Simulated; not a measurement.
Species: Lr2+. Configuration: [Rn] 5f14 7s1.

Method: Dirac Kohn-Sham, Wu-Cohen GGA, spin-unpolarised, spherical densities, finite nucleus; Fermi nuclear charge, rms radius 5.95 fm (estimated from 0.836 A^(1/3) + 0.57 fm); computed with a radial shooting solver on a logarithmic mesh with Libxc functionals.

Energy parts (eV):
part                       energy
total                 -1026511.60
kinetic                1350863.28
electron-nucleus      -2735963.03
Hartree                 374691.76
exchange-correlation    -16103.60

Orbitals (lengths in bohr, moments of r in powers of bohr; r(90%) holds 90 % of the orbital's charge):
| orbital | occ. | eigenvalue (eV) | <r^4> | <r^2> | <1/r> | r(90%) |
|---|---|---|---|---|---|---|
| 1s1/2 | 2 | -153256.2 | 1.048e-07 | 0.0001872 | 152.5 | 0.0215 |
| 2s1/2 | 2 | -29952.23 | 0.00001332 | 0.002700 | 39.71 | 0.0753 |
| 2p1/2 | 2 | -29058.30 | 7.270e-06 | 0.001800 | 39.87 | 0.0643 |
| 2p3/2 | 4 | -22227.92 | 0.00001720 | 0.002952 | 26.01 | 0.0801 |
| 3s1/2 | 2 | -7833.326 | 0.0004738 | 0.01760 | 14.21 | 0.183 |
| 3p1/2 | 2 | -7409.834 | 0.0003909 | 0.01557 | 14.16 | 0.175 |
| 3p3/2 | 4 | -5790.409 | 0.0007288 | 0.02157 | 10.47 | 0.204 |
| 3d3/2 | 4 | -5123.944 | 0.0004474 | 0.01594 | 10.38 | 0.181 |
| 3d5/2 | 6 | -4820.399 | 0.0005293 | 0.01750 | 9.735 | 0.189 |
| 4s1/2 | 2 | -2132.191 | 0.009124 | 0.07986 | 6.091 | 0.381 |
| 4p1/2 | 2 | -1931.857 | 0.008988 | 0.07836 | 5.993 | 0.380 |
| 4p3/2 | 4 | -1486.437 | 0.01552 | 0.1035 | 4.732 | 0.435 |
| 4d3/2 | 4 | -1170.979 | 0.01527 | 0.1000 | 4.561 | 0.435 |
| 4d5/2 | 6 | -1093.373 | 0.01758 | 0.1075 | 4.333 | 0.451 |
| 4f5/2 | 6 | -677.6668 | 0.01575 | 0.09572 | 4.103 | 0.440 |
| 4f7/2 | 8 | -655.7329 | 0.01683 | 0.09913 | 4.018 | 0.447 |
| 5s1/2 | 2 | -510.9434 | 0.1442 | 0.3215 | 2.781 | 0.755 |
| 5p1/2 | 2 | -426.2628 | 0.1639 | 0.3399 | 2.672 | 0.781 |
| 5p3/2 | 4 | -307.8041 | 0.2880 | 0.4500 | 2.183 | 0.899 |
| 5d3/2 | 4 | -184.0212 | 0.4300 | 0.5359 | 1.965 | 0.996 |
| 5d5/2 | 6 | -166.6901 | 0.5061 | 0.5804 | 1.871 | 1.04 |
| 5f5/2 | 6 | -29.4432 | 2.716 | 1.148 | 1.369 | 1.54 |
| 5f7/2 | 8 | -26.7816 | 3.217 | 1.234 | 1.325 | 1.60 |
| 6s1/2 | 2 | -86.6666 | 3.443 | 1.546 | 1.155 | 1.67 |
| 6p1/2 | 2 | -60.7882 | 5.382 | 1.899 | 1.031 | 1.87 |
| 6p3/2 | 4 | -42.2160 | 11.73 | 2.786 | 0.8200 | 2.28 |
| 6d3/2 | 0 | -16.1999 | 67.14 | 6.272 | 0.5444 | 3.55 |
| 6d5/2 | 0 | -15.1183 | 83.99 | 7.030 | 0.5112 | 3.75 |
| 7s1/2 | 1 | -18.1471 | 142.8 | 9.906 | 0.4243 | 4.27 |
| 7p1/2 | 0 | -13.1159 | 293.0 | 14.12 | 0.3534 | 5.12 |
| 7p3/2 | 0 | -10.9325 | 533.4 | 19.26 | 0.3002 | 5.94 |

The highest occupied level is 7s1/2 at -18.147 eV. The electron density at the nucleus is 1.573e+07 e/bohr^3. The density falls to 0.001 e/bohr^3 at r = 4.02 bohr.

The run behind this took 0.21 s on one thread (processor not recorded).
